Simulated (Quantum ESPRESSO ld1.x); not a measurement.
Results of a calculation; reference values are marked as such.
Species: Br4+. Configuration: [Ar] 3d10 4s2 4p1.

Code: ld1.x of Quantum ESPRESSO 7.5. Model: scalar-relativistic Kohn-Sham, LDA (Slater exchange, VWN5 correlation), spin-polarised, spherical densities, point nucleus; open shells are filled with parallel spins first.

Energy parts (eV):
part                      energy
total                  -70718.86
kinetic                 72229.25
electron-nucleus      -168952.84
Hartree                 28376.80
exchange-correlation    -2372.07

Orbitals (lengths in bohr, moments of r in powers of bohr):
| orbital | occ. | eigenvalue (eV) | <r^2> | <r> |
|---|---|---|---|---|
| 1s up | 1 | -13351.7 | 0.002467 | 0.04280 |
| 1s down | 1 | -13351.6 | 0.002467 | 0.04280 |
| 2s up | 1 | -1785.31 | 0.04248 | 0.1898 |
| 2s down | 1 | -1785.24 | 0.04248 | 0.1898 |
| 2p up | 3 | -1582.76 | 0.03355 | 0.1655 |
| 2p down | 3 | -1582.66 | 0.03355 | 0.1655 |
| 3s up | 1 | -291.342 | 0.3506 | 0.5520 |
| 3s down | 1 | -291.205 | 0.3503 | 0.5518 |
| 3p up | 3 | -227.331 | 0.3725 | 0.5639 |
| 3p down | 3 | -227.173 | 0.3720 | 0.5636 |
| 3d up | 5 | -120.974 | 0.4246 | 0.5862 |
| 3d down | 5 | -120.769 | 0.4223 | 0.5849 |
| 4s up | 1 | -68.2818 | 2.546 | 1.503 |
| 4s down | 1 | -67.0187 | 2.545 | 1.502 |
| 4p up | 1 | -53.2412 | 3.207 | 1.683 |
| 4p down | 0 | -51.9648 | 3.227 | 1.687 |

The highest occupied level is 4p up at -53.241 eV. Summed over all electrons, <r^2> = 15.76 bohr^2, which gives a Langevin (diamagnetic) susceptibility term of -12.5 x 10^-6 cm^3/mol. Spin moment in Bohr magnetons: 1. The density falls to 0.001 e/bohr^3 at r = 3.03 bohr.

Run time: the run behind this needed 0.77 s on one thread (processor not recorded).
